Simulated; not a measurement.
Program: an electronic-structure code. Geometries: PBE0-D4/def2-TZVP. ΔE: electronic, gas phase. CCSD(T)/CBS is the MP2 limit (def2-TZVPP, def2-QZVPP) plus CCSD(T) − MP2 in def2-TZVPP, frozen cores. This one scheme is used for every species. DFT in def2-TZVPP. B3LYP here is the variant with VWN-RPA as its local correlation; programs differ in this. def2 core potentials past Kr. For Te outer-core shells are correlated without core-valence functions, which leaves a few kJ/mol of doubt a bond. Each species was taken in one conformer, which may not be the lowest.

Consider the ligand exchange at the Si–Te bond: `C[Si](O)(F)[TeH]` + `BN` → `BN[Si](C)(O)F` + H₂Te.

| level | ΔE (kJ/mol) | difference from CCSD(T)/CBS |
| --- | --- | --- |
| PBE-D4 | 11.5 | 13.2 |
| r2SCAN-D4 | 0.4 | 2.1 |
| PBE0-D4 | 5.6 | 7.3 |
| B3LYP-D4 | -2.5 | -0.8 |
| ωB97X-V | -4.4 | -2.7 |
| ωB97M-V | -5.1 | -3.4 |
| B2PLYP | -3.7 | -2.0 |
| PBE | 11.7 | 13.4 |
| r2SCAN | 0.8 | 2.5 |
| PBE0 | 5.6 | 7.3 |
| B3LYP | -2.7 | -1.0 |
| HF/def2-TZVPP | -18.9 | -17.2 |
| MP2/def2-TZVPP | -1.1 | 0.6 |
| SCS-MP2/def2-TZVPP | -6.5 | -4.8 |
| CCSD/def2-TZVPP | -12.2 | -10.5 |
| CCSD(T)/def2-TZVPP | -9.4 | -7.7 |
| HF/def2-QZVPP | -19.6 | -17.9 |
| MP2/def2-QZVPP | 3.1 | 4.8 |
| SCS-MP2/def2-QZVPP | -2.7 | -1.0 |
| HF/CBS(def2) | -19.7 | -18.0 |
| MP2/CBS(def2) | 6.6 | 8.3 |
| CCSD/CBS(def2) | -4.5 | -2.8 |
| CCSD(T)/CBS | -1.7 | 0 |

Largest T1 diagnostic among the species: 0.012.

From PBE to PBE0 (25 % exact exchange), in def2-TZVPP and without D4, ΔE moves by −6.0 kJ/mol. In def2-TZVPP, CCSD(T) changes the Hartree–Fock value by +9.5 kJ/mol (the triples alone add +2.8 kJ/mol) and MP2 changes it by +17.8 kJ/mol.

CCSD(T)/CBS has its own doubt, a few kJ/mol and more with outer-core shells, so smaller differences from it don't rank the levels.

Wall-clock times of runs on species here (3 to 13 atoms): PBE0-D4/def2-TZVPP single point (4 runs), 0.25 to 2.5 s each on 2 to 4 threads, plus one NVIDIA H100 GPU for one of the runs; PBE0-D4/def2-TZVP relaxation (4 runs), 1.4 to 36 s each on 2 to 4 threads, plus one NVIDIA H100 GPU for one of the runs. They ran on AMD EPYC 7R13 or AMD EPYC 9R14 (where recorded). Some hosts and some GPUs were shared, so the times are rough. The program was a development build.
